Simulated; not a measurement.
Total energies of C₈H₂₄Si₉, a nanocrystal cut from zinc blende SiC (hydrogen-capped) from the program at BLYP-D4/def2-TZVP, gas phase (1 Eh = 27.2114 eV = 2625.5 kJ/mol). The reference geometry is relaxed at PBE-D4/def2-SVP.

| atom | x (Å) | y (Å) | z (Å) |
| --- | --- | --- | --- |
| C1 | 3.086 | 0.126 | 1.880 |
| C2 | -0.342 | 0.943 | 2.352 |
| C3 | -0.772 | 0.942 | -2.991 |
| C4 | -2.009 | 1.240 | -0.212 |
| C5 | 1.018 | 0.642 | -0.465 |
| C6 | 0.694 | -1.816 | 1.377 |
| C7 | -1.095 | -1.510 | -1.187 |
| C8 | -2.332 | -1.253 | 1.644 |
| Si9 | 2.783 | 0.929 | 0.187 |
| Si10 | 0.955 | 1.260 | -2.266 |
| Si11 | -0.299 | 1.569 | 0.561 |
| Si12 | 2.461 | -1.656 | 2.051 |
| Si13 | -0.630 | -0.932 | 2.417 |
| Si14 | -2.086 | 1.884 | -1.995 |
| Si15 | -1.145 | -0.921 | -2.991 |
| Si16 | -2.413 | -0.620 | -0.141 |
| Si17 | 0.625 | -1.225 | -0.428 |
| H18 | 4.181 | 0.140 | 2.073 |
| H19 | 2.623 | 0.754 | 2.670 |
| H20 | -1.184 | 1.452 | 2.872 |
| H21 | 0.581 | 1.232 | 2.897 |
| H22 | -0.780 | 1.311 | -4.042 |
| H23 | -2.766 | 1.791 | 0.393 |
| H24 | 0.446 | -2.904 | 1.386 |
| H25 | -1.303 | -2.605 | -1.166 |
| H26 | -3.120 | -0.758 | 2.254 |
| H27 | -2.559 | -2.342 | 1.653 |
| H28 | 3.052 | 2.412 | 0.270 |
| H29 | 3.757 | 0.336 | -0.800 |
| H30 | 1.275 | 2.734 | -2.310 |
| H31 | 1.995 | 0.534 | -3.083 |
| H32 | 0.007 | 3.048 | 0.526 |
| H33 | 2.512 | -2.084 | 3.498 |
| H34 | 3.372 | -2.568 | 1.267 |
| H35 | -0.581 | -1.434 | 3.841 |
| H36 | -1.806 | 3.366 | -2.033 |
| H37 | -3.456 | 1.656 | -2.586 |
| H38 | -2.503 | -1.186 | -3.593 |
| H39 | -0.119 | -1.659 | -3.816 |
| H40 | -3.785 | -0.866 | -0.724 |
| H41 | 1.666 | -1.962 | -1.239 |

| state | geometry | energy (Eh) |
| --- | --- | --- |
| charge 0 singlet | reference | -2925.04825 |
| charge 1 doublet | reference | -2924.74388 |
| charge -1 doublet | reference | -2925.03545 |
| free C atom (triplet) | – | -37.84656 |
| free Si atom (triplet) | – | -289.37739 |
| free H atom (doublet) | – | -0.49755 |

Single mean-field runs in def2-TZVP are fitted with def2-universal-jkfit.

Problem. Work out the vertical ionisation energy to the doublet.

Solution. E(charge 1 doublet) − E(charge 0 singlet) = -2924.74388 − (-2925.04825) = 0.30437 Eh = 8.28 eV. For comparison, −ε of the highest occupied level is 6.32 eV at this level, 1.96 eV less.

Problem. Work out the vertical electron affinity, to the doublet.

Solution. E(charge 0 singlet) − E(charge -1 doublet) = -2925.04825 − (-2925.03545) = -0.01280 Eh = -0.35 eV; negative, so the extra electron isn't bound. The basis lacks diffuse functions, which makes affinities too small.

Problem. Give the fundamental gap IE − EA, the Mulliken electronegativity (IE + EA)/2 and the hardness (IE − EA)/2.

Solution. From the values in Eh: IE − EA = 0.30437 − (-0.01280) = 0.31717 Eh = 8.63 eV; (IE + EA)/2 = 3.97 eV; (IE − EA)/2 = 4.32 eV. The HOMO–LUMO gap of the same run is 5.29 eV, 3.34 eV smaller than the fundamental gap.

Problem. What is the binding energy per atom against free atoms?

Solution. Atoms: 8 × (-37.84656) + 9 × (-289.37739) + 24 × (-0.49755) = -2919.11019 Eh. Binding: -2919.11019 − (-2925.04825) = 5.93806 Eh = 161.58 eV, or 3.94 eV for each of 41 atoms (no zero-point energy, no counterpoise term).

At BLYP-D4/def2-TZVP the highest occupied level of the charge -1 doublet lies above zero (up to 2.07 eV). By energy differences it is unbound by 0.35 eV (vertical, against the charge 0 singlet, at BLYP-D4/def2-TZVP) and held by the finite basis.

Timing: 3 timed runs behind this (BLYP-D4/def2-TZVP single point; inputs of 41 atoms) took 4.3 to 15 s of wall time each, on one NVIDIA H100 GPU, with 2 threads of AMD EPYC 7R13. Launch command: `dft run in.yaml --threads 2 --pin off --events-out ev --progress --plain --max-ram 22528MiB --backend cuda --devices 0, --max-vram 18GiB`. The hosts and some GPUs were shared, and the program was a development build.
